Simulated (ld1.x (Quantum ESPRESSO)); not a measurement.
# Logarithmic derivatives: Am, PAW

Am (Z = 95), PAW, made with ld1.x (Quantum ESPRESSO) 7.5 (LDA (PZ), scalar-relativistic). Core [Xe] 4f14 5d10 5f7, reference 6s2 6p6 6d0 7s2 7p0. Waves: 6s (bound): rcut 1.80, rcutus 2.35 bohr; 7s (bound): rcut 1.80, rcutus 2.35 bohr; 6p (bound): rcut 2.45, rcutus 2.70 bohr; 7p (bound, empty): rcut 2.45, rcutus 2.70 bohr; 6d (bound, empty): rcut 3.10, rcutus 4.05 bohr; 6d channel at 2.05 Ry: rcut 3.10, rcutus 4.05 bohr. Local part: all-electron potential smoothed inside 2.20 bohr (lloc = -1). Core correction: a·sin(br)/r model core, default radius (ld1.x builds one for every PAW set, though the input has nlcc=.false.). Augmentation charge: BESSEL, radius 1.80 bohr.

The phase is arctan(r·u′/u) with u = r·R(r), unwrapped; energies in Ry, scanned from -6 to 5 Ry. A pole is an energy at which the radial function vanishes at the test radius. The pseudo phase is shifted by a multiple of π to meet the all-electron one at the reference energy, and phase errors are pseudo minus all-electron; the curves can meet again beyond the range given. Levels narrower than the energy grid can be missing from the lists of poles.

```json
{"channel": "s", "radius (bohr)": "4.38", "reference energy (Ry)": "-0.30", "poles, all-electron": "0.21, 3.31", "poles, pseudo": "0.21, 3.31", "unbroken range about the reference energy with phases within 0.05 rad": "the whole range", "phase error 1 Ry above the reference energy (rad)": "+0.000"}
{"channel": "p", "radius (bohr)": "4.38", "reference energy (Ry)": "-0.07", "poles, all-electron": "-1.68, 1.02, 4.47", "poles, pseudo": "-1.68, 1.02, 4.44", "unbroken range about the reference energy with phases within 0.05 rad": "below 2.4", "phase error 1 Ry above the reference energy (rad)": "-0.000"}
{"channel": "d", "radius (bohr)": "4.38", "reference energy (Ry)": "-0.10", "poles, all-electron": "0.14, 2.41", "poles, pseudo": "0.13, 2.41", "unbroken range about the reference energy with phases within 0.05 rad": "below 0.9", "phase error 1 Ry above the reference energy (rad)": "-0.040"}
```

The ghost test of this file was not conclusive. Its overlap operator is not positive definite in a basis up to 400 Ry (lowest eigenvalue p -0.07), so the file is unfit for use: the generalised eigenproblem breaks down once the basis is large enough, and its test numbers describe a broken file.

Phases in the d channel:

| E (Ry) | all-electron | pseudo |
| --- | --- | --- |
| -6.00 | 1.477 | 1.477 |
| -5.74 | 1.475 | 1.475 |
| -5.48 | 1.473 | 1.473 |
| -5.22 | 1.470 | 1.470 |
| -4.96 | 1.468 | 1.468 |
| -4.70 | 1.465 | 1.465 |
| -4.44 | 1.462 | 1.462 |
| -4.18 | 1.458 | 1.458 |
| -3.92 | 1.454 | 1.454 |
| -3.66 | 1.450 | 1.450 |
| -3.40 | 1.446 | 1.446 |
| -3.14 | 1.441 | 1.440 |
| -2.88 | 1.435 | 1.434 |
| -2.62 | 1.428 | 1.427 |
| -2.36 | 1.420 | 1.419 |
| -2.10 | 1.410 | 1.410 |
| -1.84 | 1.399 | 1.398 |
| -1.58 | 1.384 | 1.383 |
| -1.32 | 1.365 | 1.364 |
| -1.06 | 1.337 | 1.336 |
| -0.80 | 1.293 | 1.292 |
| -0.54 | 1.204 | 1.202 |
| -0.28 | 0.856 | 0.854 |
| -0.02 | -1.283 | -1.284 |
| 0.24 | -1.659 | -1.662 |
| 0.50 | -1.815 | -1.822 |
| 0.76 | -2.039 | -2.059 |
| 1.02 | -2.804 | -2.878 |
| 1.28 | -4.106 | -4.129 |
| 1.54 | -4.457 | -4.461 |
| 1.80 | -4.583 | -4.584 |
| 2.06 | -4.652 | -4.652 |
| 2.32 | -4.698 | -4.699 |
| 2.58 | -4.736 | -4.738 |
| 2.84 | -4.772 | -4.778 |
| 3.10 | -4.813 | -4.827 |
| 3.36 | -4.868 | -4.909 |
| 3.62 | -4.962 | -5.124 |
| 3.88 | -5.200 | -6.543 |
| 4.14 | -6.325 | -7.541 |
| 4.40 | -7.399 | -7.708 |
| 4.66 | -7.626 | -7.776 |
| 4.92 | -7.714 | -7.817 |

The calculation behind this needed 6.3 s on one thread (processor not recorded).
